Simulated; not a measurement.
Compare A (`NC#C[SiH3]`) with its isomer B (`C1=NC[SiH2]1`).

Isolated molecules relaxed with PBE0-D4/def2-TZVP; ΔE leaves out vibrations. CCSD(T)/CBS adds triple-zeta CCSD(T) − MP2 to the extrapolated MP2 energy (def2 sets, frozen cores). DFT in def2-TZVPP. B3LYP here is the variant with VWN-RPA as its local correlation; programs differ in this. One conformer a species, not always the lowest.

Problem. Which is lower in electronic energy at CCSD(T)/CBS, and by how much? (An estimate is asked.)

Solution. The program gave: B, by 9.0 kJ/mol.

Problem. Give E(B) − E(A) in kJ/mol with LDA (SPW92), CCSD(T)/def2-SVP, CCSD(T)/def2-TZVPP, r2SCAN-D4, B3LYP-D4, PBE0-D4, PBE-D4. (Best estimate.)

Solution. The program gave: LDA (SPW92) -18.3, CCSD(T)/def2-SVP -8.3, CCSD(T)/def2-TZVPP -10.6, r2SCAN-D4 -4.2, B3LYP-D4 3.5, PBE0-D4 -14.8, PBE-D4 -14.6. The order is the other way round with B3LYP-D4.

Problem. Does the order hold for the free energy at 298.15 K (harmonic terms from PBE0-D4)? (An estimate is asked.)

Solution. Computed: No: G(B) − G(A) = +8.8 kJ/mol, for one conformer each. Modes under 60 cm⁻¹, often nearly free rotors, make the harmonic entropy too high.

Largest T1 diagnostic: 0.013.

From BLYP to BHLYP (50 % exact exchange), in def2-TZVPP and without D4, E(B) − E(A) moves by −3.7 kJ/mol. The D4 term adds −4.8 kJ/mol with B3LYP and −2.3 kJ/mol with PBE0; it sums over pairs of atoms, weighted by their polarisabilities, and B3LYP, whose exchange is more repulsive, gets the larger term.

Wall times of runs on species here (9 atoms): CCSD(T)/def2-SVP single point (2 runs), 2.8 to 3 s each; PBE0-D4/def2-TZVPP single point (2 runs), 2.8 to 3.1 s each; PBE0-D4/def2-TZVP relaxation (2 runs), 18 to 23 s each; PBE0-D4/def2-TZVP vibrational analysis (2 runs), 2 to 2.2 min each. They ran on 2 threads of Arm Neoverse V1. The hosts were shared with other jobs. The program was a development build.
